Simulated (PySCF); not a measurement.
4-(trifluoromethoxy)phenol, C7H5F3O2.
Z-matrix (Å and degrees, PBE0-D3(BJ)/def2-SVP geometry), rows numbered from 1:
```
O 
C   1  1.3494
C   2  1.3983  1  122.95
C   3  1.3905  2  120.33  1  -179.97
C   4  1.3907  3  120.05  2     0.37
O   5  1.3849  4  115.00  3   178.80
C   6  1.3406  5  121.88  4   164.66
F   7  1.3324  6  112.49  5   -53.90
F   7  1.3367  6  112.54  5    67.24
F   7  1.3191  6  107.70  5  -173.73
C   5  1.3946  4  120.30  3    -0.25
C  11  1.3911  5  119.39  4    -0.15
H   1  0.9628  2  109.46  3    -0.44
H   3  1.0940  2  120.05  1     0.24
H   4  1.0912  3  121.03  2  -179.74
H  11  1.0895  5  121.25  4   179.50
H  12  1.0913  2  118.66  1    -0.11
```

Computed with PySCF, PBE0-D3(BJ)/def2-SVP geometry optimisation, gas phase.

Take the most abundant isotopes and a rigid rotor. The values belong to one conformer with, in the numbering `[OH:1][c:2]1[cH:3][cH:4][c:5]([O:6][C:7]([F:8])([F:9])[F:10])[cH:11][cH:12]1`, H–O1–C2–C3 0°, C4–C5–O6–C7 165°.

(1) Give the principal moments of inertia and the rotational constants in MHz.

(2) Classify the top.

(3) What does the inertial defect say?

(4) Give the coordinates in the principal-axis frame, origin at the centre of mass.

(5) Which lines would a microwave search look for?

(6) Estimate the classical rotational partition function at 10 K, 200 K and 500 K.

Answers

(1) Ia = 182.89, Ib = 1064.59, Ic = 1158.69 u·Å²; 505379 MHz·u·Å²/I gives A = 2763, B = 474.7, C = 436.2 MHz.

(2) A near-prolate asymmetric top; Ray's κ = -0.967.

(3) Not planar: Δ = Ic − Ia − Ib = -88.79 u·Å². For a rigid frame Δ = −2 Σ m c², so Σ m c² = 44.39 u·Å² lies off the ab plane: 0.06 from hydrogen and 44.34 from heavier atoms. The atom farthest from that plane is 1.20 Å away.

(4) The sense of each axis is arbitrary; atoms in the order of the calculation.
| atom | mass (u) | a (Å) | b (Å) | c (Å) |
| --- | --- | --- | --- | --- |
| O1 | 15.995 | 4.210 | 0.462 | 0.083 |
| C2 | 12.000 | 2.904 | 0.130 | 0.020 |
| C3 | 12.000 | 2.454 | -1.194 | 0.014 |
| C4 | 12.000 | 1.094 | -1.473 | -0.053 |
| C5 | 12.000 | 0.172 | -0.434 | -0.121 |
| O6 | 15.995 | -1.152 | -0.831 | -0.209 |
| C7 | 12.000 | -2.163 | 0.019 | 0.020 |
| F8 | 18.998 | -2.061 | 0.626 | 1.202 |
| F9 | 18.998 | -2.247 | 0.977 | -0.909 |
| F10 | 18.998 | -3.284 | -0.675 | -0.005 |
| C11 | 12.000 | 0.604 | 0.891 | -0.117 |
| C12 | 12.000 | 1.966 | 1.165 | -0.042 |
| H13 | 1.008 | 4.742 | -0.339 | 0.126 |
| H14 | 1.008 | 3.174 | -2.017 | 0.064 |
| H15 | 1.008 | 0.730 | -2.502 | -0.054 |
| H16 | 1.008 | -0.104 | 1.717 | -0.178 |
| H17 | 1.008 | 2.324 | 2.196 | -0.037 |

(5) The dipole components are |μa| = 2.65 D, |μb| = 1.16 D, |μc| = 0.09 D. The squared components, which scale the intensities, stand as 1.00 : 0.19 : 0.00 (a : b : c). Some lines, for components of 0.1 D or more:

| type | branch | J(Ka,Kc) | MHz | lower level (cm⁻¹) |
| --- | --- | --- | --- | --- |
| a | R | 2(0,2) ← 1(0,1) | 1821 | 0.030 |
| b | Q | 3(1,2) ← 3(0,3) | 2426 | 0.182 |
| a | R | 3(2,2) ← 2(2,1) | 2733 | 0.399 |
| a | R | 4(0,4) ← 3(0,3) | 3639 | 0.182 |
| a | R | 5(0,5) ← 4(0,4) | 4545 | 0.304 |
| a | R | 5(2,4) ← 4(2,3) | 4553 | 0.612 |
| a | R | 5(3,3) ← 4(3,2) | 4556 | 0.997 |
| a | R | 5(3,2) ← 4(3,1) | 4556 | 0.997 |
| b | R | 3(1,3) ← 2(0,2) | 4925 | 0.091 |
| b | R | 4(1,4) ← 3(0,3) | 5760 | 0.182 |
| b | R | 5(1,5) ← 4(0,4) | 6577 | 0.304 |
| b | R | 2(2,1) ← 1(1,0) | 8726 | 0.108 |
| b | R | 2(2,0) ← 1(1,1) | 8765 | 0.107 |
| b | R | 3(2,2) ← 2(1,1) | 9599 | 0.170 |
| b | R | 5(4,2) ← 4(3,1) | 20710 | 0.997 |
| b | Q | 5(5,1) ← 5(4,2) | 20770 | 1.688 |
| b | R | 5(5,1) ← 4(4,0) | 25326 | 1.536 |

(6) Point group C1, symmetry number σ = 1; q = (√π/σ)·√((kT/h)³/(ABC)), k/h = 20836.6 MHz/K: 7050 at 10 K, 630000 at 200 K, 2490000 at 500 K.

Not checked by PBE0-D3(BJ)/def2-SVP frequencies. No vibrational averaging or centrifugal distortion is included, and the geometry carries the error of its method.

The run took about 3 min of CPU time (one thread, shared machine). That covers the optimisation of the geometry.
